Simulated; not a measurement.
Reactions of C2H8AlBO2S (`[CH3][Al]([CH3])[S]B(O)O`).

Computed with an electronic-structure code on PBE0-D4/def2-TZVP structures; ΔE is electronic, products minus reactants. CCSD(T)/CBS is the MP2 limit (def2-TZVPP, def2-QZVPP) plus CCSD(T) − MP2 in def2-TZVPP, frozen cores. This one scheme is used for every species, atoms too. Functionals use def2-TZVPP. No spin–orbit coupling; open shells (•) take unrestricted orbitals. Spin–orbit coupling would lower the free atoms: a little for Al, B, C, O, S. def2 core potentials past Kr. For Te outer-core shells are correlated without core-valence functions, so the limit isn't a true one: a few kJ/mol of doubt a bond, and 10 to 20 or more in all where bonds break to atoms. Each species was taken in one conformer, which may not be the lowest. Close contacts that the SMILES don't draw, and that count in the energies: Cl···Al 2.55 Å in `[CH3][Al]([CH3])[O]BCl`.

```
                                                                     reaction  MP2/CBS(def2) (kJ/mol)  ωB97X-V (kJ/mol)  PBE-D4 (kJ/mol)  CCSD(T)/CBS(def2) (kJ/mol)
       `[CH3][Al]([CH3])[S]B(O)O` + `BN` → `B[NH][Al]([CH3])[CH3]` + `OB(O)S`                      40                36               46                          37
              `[CH3][Al]([CH3])[S]B(O)O` → Al• + B• + 2 C• + 8 H• + 2 O• + S•                    6017              5897             5992                        5892
`[CH3][Al]([CH3])[S]B(O)O` + `OB(O)O` → `[CH3][Al]([CH3])[O]B(O)O` + `OB(O)S`                     -25               -32              -19                         -29
       `[CH3][Al]([CH3])[S]B(O)O` + H₂Te → `[CH3][Al]([CH3])[TeH]` + `OB(O)S`                     -14                -6               -7                         -11
          `[CH3][Al]([CH3])[S]B(O)O` + H–F → `[CH3][Al]([CH3])[F]` + `OB(O)S`                     -68               -80              -67                         -73
         `[CH3][Al]([CH3])[S]B(O)O` + HCl → `[CH3][Al]([CH3])[Cl]` + `OB(O)S`                     -54               -59              -49                         -55
    `[CH3][Al]([CH3])[S]B(O)O` + `OBCl` → `[CH3][Al]([CH3])[O]BCl` + `OB(O)S`                     -41               -43              -34                         -43
```

Largest T1 diagnostic: 0.018, for Al•.

Wall-clock times of runs on species here (2 to 15 atoms): PBE0-D4/def2-TZVPP single point (14 runs), 0.15 to 5 s each on 2 to 4 threads, plus one NVIDIA H100 GPU for 3 of the runs; wB97X-V/def2-TZVPP single point (14 runs), 0.4 to 13 s each on 2 to 4 threads, plus one NVIDIA H100 GPU for 3 of the runs; PBE0-D4/def2-TZVP relaxation (14 runs), 0.65 s to 2.2 min each on 2 to 4 threads, plus one NVIDIA H100 GPU for 3 of the runs; PBE0-D4/def2-TZVP vibrational analysis (9 runs), 1.2 s to 3.2 min each on 2 to 4 threads. They ran on various AMD EPYC and Arm Neoverse processors (where recorded). Some hosts and some GPUs were shared with other jobs. The program was a development build.
